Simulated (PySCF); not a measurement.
Someone meant to run SVWN5/6-31G** in PySCF on H₂N, charge -1, singlet, at a GFN2-xTB geometry (in this run its highest filled SCF level lies above zero, so its values depend strongly on the basis, on diffuse functions most of all).

Here is a job for PySCF.
```python
from pyscf import gto, scf, dft

mol = gto.M(
    atom='''
N 
H  1 1.052170
H  1 1.052170 1 100.908902
''',
    basis='6-31g**',
    charge=-1,
    verbose=3,
)

mf = dft.RKS(mol)
mf.xc = 'lda,vwn'
mf.kernel()
```

The log (banner, timings and long lists left out):

```
site-packages/pyscf/lib/linalg_helper.py:1407: UserWarning: site-packages/pyscf/scf/addons.py:379: matrix a is not strictly positive definite
  warnings.warn('%s:%s: matrix a is not strictly positive definite' %
Traceback (most recent call last):
  File "site-packages/pyscf/lib/linalg_helper.py", line 1401, in cho_solve
  File "site-packages/scipy/linalg/_basic.py", line 300, in solve
  File "site-packages/scipy/linalg/_basic.py", line 84, in _format_emit_errors_warnings
numpy.linalg.LinAlgError: A singular matrix detected: slice(s) [0] are singular.

During handling of the above exception, another exception occurred:

Traceback (most recent call last):
  File "input.py", line 16, in <module>
  File "<string>", line 2, in kernel
  File "site-packages/pyscf/scf/hf.py", line 2099, in scf
  File "site-packages/pyscf/scf/hf.py", line 127, in kernel
  File "site-packages/pyscf/scf/hf.py", line 2491, in get_init_guess
  File "site-packages/pyscf/scf/hf.py", line 2047, in get_init_guess
  File "site-packages/pyscf/scf/hf.py", line 1948, in init_guess_by_minao
  File "site-packages/pyscf/scf/hf.py", line 483, in init_guess_by_minao
  File "site-packages/pyscf/scf/addons.py", line 379, in project_mo_nr2nr
  File "site-packages/pyscf/lib/linalg_helper.py", line 1409, in cho_solve
  File "site-packages/scipy/linalg/_basic.py", line 300, in solve
  File "site-packages/scipy/linalg/_basic.py", line 84, in _format_emit_errors_warnings
numpy.linalg.LinAlgError: A singular matrix detected: slice(s) [0] are singular.
```

Problem. Find the mistake and give the fix.

Solution. Row 3 names one atom for both the bond and the angle. The run stops with an error: `numpy.linalg.LinAlgError: A singular matrix detected: slice(s) [0] are singular.`. Mend: name two different atoms.
```diff
 H  1 1.052170
-H  1 1.052170 1 100.908902
+H  1 1.052170 2 100.908902
 ''',
```
The mended run converges to -55.36446 Eh.
